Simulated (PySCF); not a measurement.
C3H7BCl2O.
Structure used (GFN2-xTB), in Å, numbered top down from 1:
```xyz
14
C3H7BCl2O angstrom
Cl     3.2094    1.4052    0.0731
B      2.4312   -0.1143   -0.2424
O      1.2266   -0.4036    0.2043
C      0.3721    0.4313    0.9671
C     -1.0034    0.5123    0.3044
C     -1.6621   -0.8578    0.2544
Cl    -3.2437   -0.7580   -0.5621
H      2.9887   -0.9290   -0.8704
H      0.8057    1.4330    1.0599
H      0.2872   -0.0175    1.9629
H     -1.6256    1.2068    0.8704
H     -0.8900    0.8988   -0.7100
H     -1.0506   -1.5608   -0.3100
H     -1.8459   -1.2469    1.2561
```

The closed-shell SCF was solved with PySCF and density fitting under several settings on one GFN2-xTB geometry (grid level 2 and gas phase unless stated).

```json
{"settings": "PBE0/pcSseg-1", "basis functions": "168", "SCF cycles": "14", "E (Eh)": "-1138.4655", "HOMO (eV)": "-8.48", "LUMO (eV)": "-0.29", "dipole (D)": "1.71"}
{"settings": "CAM-B3LYP/6-311+G(2d,p), IEF-PCM dichloromethane, fitting basis def2-universal-jkfit", "basis functions": "247", "SCF cycles": "10", "E (Eh)": "-1139.1097", "HOMO (eV)": "-9.84", "LUMO (eV)": "0.68", "dipole (D)": "2.19"}
```

Task: Estimate the rows for these settings: (1) KT3/pcSseg-1, fitting basis def2-universal-jkfit; (2) PBE0/ANO-RCC-VDZP.

Result: 
| settings | basis functions | SCF cycles | E (Eh) | HOMO (eV) | LUMO (eV) | dipole (D) |
| --- | --- | --- | --- | --- | --- | --- |
| KT3/pcSseg-1, fitting basis def2-universal-jkfit | 168 | 11 | -1148.5574 | -7.16 | -1.20 | 1.63 |
| PBE0/ANO-RCC-VDZP | 141 | 14 | -1137.8673 | -8.44 | -0.25 | 1.68 |

Task: Over all rows, what range does the HOMO–LUMO gap span?

Result: From 5.96 eV (KT3/pcSseg-1, fitting basis def2-universal-jkfit) to 10.52 eV (CAM-B3LYP/6-311+G(2d,p), IEF-PCM dichloromethane, fitting basis def2-universal-jkfit). The functional of the narrowest has no exact exchange, that of the widest range-separated exact exchange.

Task: Compare two rows with the functional PBE0: PBE0/pcSseg-1 and PBE0/ANO-RCC-VDZP. Which energy is lower, and by how much?

Result: PBE0/pcSseg-1 (168 functions) lies 0.5982 Eh or 375 kcal/mol below PBE0/ANO-RCC-VDZP (141 functions).

Cycle counts include a coarse-grid stage where the run had one. All basis functions are spherical, in the Pople sets too. KT3 was designed for NMR shieldings or shifts; total energies of different functionals aren't comparable. ANO-RCC sets were contracted for a scalar-relativistic Hamiltonian, but ran non-relativistically here. Geometry: GFN2-xTB, one conformer.

Timing: 4 timed runs behind this (inputs of 14 atoms) took 46 s to 2.5 min of wall time each, on one thread of Intel Xeon at 2.5 GHz. Among them: KT3/pcSseg-1 NMR shielding, 46 s; PBE0/pcSseg-1 NMR shielding, 70 s; TDDFT CAM-B3LYP/6-311+G(2d,p), 2.5 min. The times give a sense of scale, and aren't a controlled comparison. The hosts were shared with other jobs.
